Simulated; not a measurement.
La, configuration [Xe] 5d0.75 6s2 7s0.25 (fractional occupations, a model configuration). Calculated with a radial shooting solver on a logarithmic mesh with Libxc functionals: scalar-relativistic Kohn-Sham, BLYP, spin-polarised, spherical densities, point nucleus; open shells are filled with parallel spins first (spin-orbit coupling, left out, can overturn this in heavy ions).

Unscreened Slater integrals over Kohn-Sham orbitals (eV). They are taken over the spin-up orbitals.

integral,value
"F0(7s,7s)",1.8491
"F0(7s,5d)",2.4083
"G2(7s,5d)",0.096179
"F0(7s,6s)",2.3508
"G0(7s,6s)",0.086727
"F0(7s,5p)",2.4507
"G1(7s,5p)",0.039386
"F0(5d,5d)",8.5626
"F2(5d,5d)",4.3439
"F4(5d,5d)",2.8328
"F0(5d,6s)",6.6040
"G2(5d,6s)",2.0397
"F0(5d,5p)",10.229
"F2(5d,5p)",4.6919
"G1(5d,5p)",5.3016
"G3(5d,5p)",3.2588
"F0(6s,6s)",5.7581
"F0(6s,5p)",7.1680
"G1(6s,5p)",0.54265
"F0(5p,5p)",13.591
"F2(5p,5p)",7.3197

Derived for the open shells (J is the average intra-shell exchange parameter used in DFT+U). 5d: Racah B = F2/49 - 5 F4/441 = 0.05653 eV, C = 35 F4/441 = 0.2248 eV, C/B = 3.98, F4/F2 = 0.652, J = (F2 + F4)/14 = 0.5126 eV.

The run behind this took 0.28 s of wall time on one thread (processor not recorded).
